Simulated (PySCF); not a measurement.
# Molecular orbitals of AtSe⁺

TPSS at R = 2.478 Å; At def2-SVP with ECP60, Se def2-SVP; scalar-relativistic core potentials (PySCF 2.14). State: ³Σ⁻ (triplet), unpaired electrons π ↑↑. Only the outer orbitals are listed, counted within each symmetry, core potentials removing the inner ones.

```json
{"spin": "α", "orbital": "10σ", "occ.": "1", "ε (eV)": "-27.48", "on At (%)": "80", "main shells (%)": "79 At s, 17 Se s"}
{"spin": "α", "orbital": "11σ", "occ.": "1", "ε (eV)": "-23.94", "on At (%)": "23", "main shells (%)": "78 Se s, 19 At s"}
{"spin": "α", "orbital": "12σ", "occ.": "1", "ε (eV)": "-15.91", "on At (%)": "47", "main shells (%)": "48 Se p, 45 At p"}
{"spin": "α", "orbital": "6π", "occ.": "1", "ε (eV)": "-14.60", "on At (%)": "46", "main shells (%)": "53 Se p, 46 At p"}
{"spin": "α", "orbital": "6π", "occ.": "1", "ε (eV)": "-14.60", "on At (%)": "46", "main shells (%)": "53 Se p, 46 At p"}
{"spin": "α", "orbital": "7π", "occ.": "1", "ε (eV)": "-12.58", "on At (%)": "54", "main shells (%)": "54 At p, 46 Se p"}
{"spin": "α", "orbital": "7π", "occ.": "1", "ε (eV)": "-12.58", "on At (%)": "54", "main shells (%)": "54 At p, 46 Se p"}
{"spin": "α", "orbital": "13σ", "occ.": "0", "ε (eV)": "-9.56", "on At (%)": "53", "main shells (%)": "50 At p, 46 Se p"}
{"spin": "α", "orbital": "14σ", "occ.": "0", "ε (eV)": "-1.11", "on At (%)": "53", "main shells (%)": "35 At s, 34 Se s, 17 At d"}
{"spin": "α", "orbital": "8π", "occ.": "0", "ε (eV)": "0.10", "on At (%)": "67", "main shells (%)": "67 At d, 31 Se d"}
{"spin": "β", "orbital": "10σ", "occ.": "1", "ε (eV)": "-27.02", "on At (%)": "84", "main shells (%)": "82 At s, 13 Se s"}
{"spin": "β", "orbital": "11σ", "occ.": "1", "ε (eV)": "-22.80", "on At (%)": "21", "main shells (%)": "80 Se s, 15 At s"}
{"spin": "β", "orbital": "12σ", "occ.": "1", "ε (eV)": "-15.47", "on At (%)": "48", "main shells (%)": "46 At p, 45 Se p"}
{"spin": "β", "orbital": "6π", "occ.": "1", "ε (eV)": "-13.70", "on At (%)": "67", "main shells (%)": "66 At p, 32 Se p"}
{"spin": "β", "orbital": "6π", "occ.": "1", "ε (eV)": "-13.70", "on At (%)": "67", "main shells (%)": "66 At p, 32 Se p"}
{"spin": "β", "orbital": "7π", "occ.": "0", "ε (eV)": "-11.36", "on At (%)": "34", "main shells (%)": "66 Se p, 33 At p"}
{"spin": "β", "orbital": "7π", "occ.": "0", "ε (eV)": "-11.36", "on At (%)": "34", "main shells (%)": "66 Se p, 33 At p"}
{"spin": "β", "orbital": "13σ", "occ.": "0", "ε (eV)": "-9.10", "on At (%)": "51", "main shells (%)": "48 Se p, 47 At p"}
```

Problem. Which are the highest filled and the lowest empty level, where do they sit, and how wide is the gap?

Solution. Highest filled α 7π at -12.58 eV (in %: 54 At p, 46 Se p); lowest empty β 7π at -11.36 eV (in %: 66 Se p, 33 At p); the gap at TPSS is 1.22 eV. Both belong to one degenerate shell, split only by its one-sided filling, so this is no excitation gap.

```
bond order (Mayer)                                                                                                 : 1.93
⟨S²⟩                                                                                                               : 2.003
charge on At (Mulliken, basis-dependent)                                                                           : 0.63
charge on At (Löwdin, basis-dependent)                                                                             : 0.63
dipole moment (positive dipole points towards Se; it is taken about the centre of mass and depends on that origin) : 0.91 D
```

These are scalar-relativistic numbers at best; spin–orbit coupling would shift them, the dissociation energy most. The state was picked by a PBE0 search and need not be the measured ground state.
